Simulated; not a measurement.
Relaxation of a periodic cell of 14 atoms, HW2S4 (surface 2H-WS2 monolayer, adsorbate H2), to a largest force component of 0.03 eV/Å in at most 60 steps.

These are results of DFT PBE-D3(BJ), scalar-relativistic, plane waves, PAW, not measurements. Settings: cutoff 420 eV, k mesh 2x2x1, gaussian smearing 0.02 eV, no spin polarisation.

```xyz
14
Lattice="6.3600 0.0000 0.0000 -3.1800 5.5079 0.0000 0.0000 0.0000 14.1500" Properties=species:S:1:pos:R:3:forces:R:3
W 0.000 0.000 2.575 0.00 0.06 -0.60
S 1.590 0.918 4.150 -0.90 0.32 0.95
S 1.590 0.918 1.000 0.13 0.08 0.03
W -1.590 2.754 2.575 1.13 0.83 -0.14
S 0.000 3.672 4.150 0.00 0.21 -0.78
S 0.000 3.672 1.000 0.00 0.07 -0.55
W 3.180 0.000 2.575 0.00 -2.63 -1.29
S 4.770 0.918 4.150 0.90 0.32 0.95
S 4.770 0.918 1.000 -0.13 0.08 0.03
W 1.590 2.754 2.575 -1.13 0.83 -0.14
S 3.180 3.672 4.150 0.00 0.07 0.13
S 3.180 3.672 1.000 0.00 -0.21 -0.06
H 0.000 3.672 5.550 0.00 -0.09 0.91
H 0.000 6.426 4.320 0.00 0.07 0.55
```

**Question.** Where does it end, and by what steps?

**Answer.** It converged. The force dipped under the threshold on the way, but the program's further checks kept it going. Limits of this set-up: coarse k mesh, slab without dipole correction. After 33 steps the energy has fallen by 4.574 eV; H14 moved furthest, 2.75 Å. Parted: S5–H13, W7–H14. Joined: H13–H14.

```tsv
step	energy less start (eV)	largest force component (eV/Å)	accepted
0	0.0000	2.626	yes
2	-0.5836	0.351	yes
4	-0.6709	0.236	yes
6	-0.7530	0.217	yes
8	-0.7621	0.020	yes
10	-0.7628	0.033	yes
12	-0.7665	0.147	yes
14	-0.7969	0.288	yes
16	-1.3005	1.429	yes
18	-3.2117	2.232	yes
20	-4.1170	0.579	yes
22	-4.4491	0.227	yes
24	-4.5541	0.058	yes
26	-4.5724	0.042	yes
28	-4.5733	0.030	yes
30	-4.5734	0.046	yes
32	-4.5737	0.003	yes
33	-4.5737	0.003	yes
```

```xyz
14
Lattice="6.3600 0.0000 0.0000 -3.1800 5.5079 0.0000 0.0000 0.0000 14.1500" Properties=species:S:1:pos:R:3
W 0.000 -0.051 2.266
S 1.589 0.868 3.832
S 1.591 0.867 0.700
W -1.590 2.703 2.266
S 0.000 3.619 3.831
S 0.000 3.622 0.701
W 3.180 -0.051 2.268
S 4.771 0.868 3.832
S 4.769 0.867 0.700
W 1.590 2.703 2.266
S 3.180 3.621 3.832
S 3.180 3.621 0.700
H 0.000 5.027 6.603
H 0.000 5.682 6.972
```

Time of the run: 3 min on 1 thread of Arm Neoverse V2 (shared host), peak memory 0.64 GiB.
